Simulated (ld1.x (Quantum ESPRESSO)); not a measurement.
## Pseudopotential generation for Pt: TM semilocal, PBE, scalar-relativistic.

- Element: Pt
- Generator: ld1.x (Quantum ESPRESSO) 7.5
- Type: norm-conserving Troullier–Martins (semilocal form)
- Functional: PBE
- Relativity: scalar-relativistic
- Frozen core: [Kr] 4d10
- Valence charge: 32
- Reference configuration: 4f14 5s2 5p6 5d9.5 6s0.5 6p0
- Partial waves: 5p (bound): rc 1.15 bohr; 5d (bound): rc 1.50 bohr; 4f (bound): rc 0.70 bohr; 5s (bound): rc 0.95 bohr
- Local potential: the s channel
- Core correction: Bessel-smoothed model core inside 0.45 bohr

Occupied shells without a wave of their own: 6s. They enter only through the test configuration that unscreens the potential, and ld1.x also counts them in the model core charge.

All-electron outer shells of the reference configuration (PBE, scalar-relativistic, ld1.x):

| shell | level (eV) | outermost node (bohr) | outermost maximum (bohr) |
| --- | --- | --- | --- |
| 4p | -518.64 | 0.22 | 0.41 |
| 4d | -305.54 | 0.20 | 0.42 |
| 5s | -100.56 | 0.49 | 0.87 |
| 4f | -68.79 | – | 0.38 |
| 5p | -54.84 | 0.53 | 0.98 |
| 5d | -5.27 | 0.57 | 1.28 |
| 6s | -5.26 | 1.14 | 2.41 |
| 6p | -0.69 | 1.37 | 3.83 |

Task: Tests: 4f14 5s2 5p6 5d9 6s1 6p0; 4f14 5s2 5p6 5d9 6s0 6p0; 4f14 5s2 5p6 5d8 6s0 6p0; 4f13 5s2 5p6 5d10 6s1 6p0; 4f14 5s2 5p6 5d8 6s1 6p0; 4f14 5s1 5p6 5d9 6s1 6p0; 4f13 5s2 5p6 5d9 6s1 6p0. Which has the largest error in its energy relative to the reference configuration, and how large is it?

Result: 4f13 5s2 5p6 5d10 6s1 6p0, with -701 meV (all-electron minus pseudo) on +69.04 eV.

A Bessel basis up to 400 Ry misses an occupied level by 0.52 Ry, so cutoffs and ghosts were not judged. ld1.x takes every shell without a wave as core, so the model core holds the 6s electrons as well and exchange and correlation see them twice. This cancels in the reference configuration, but the file is broken for other ones, and its errors say nothing about a proper core correction.

The calculation behind this took 1.9 s of wall time on one thread (processor not recorded).
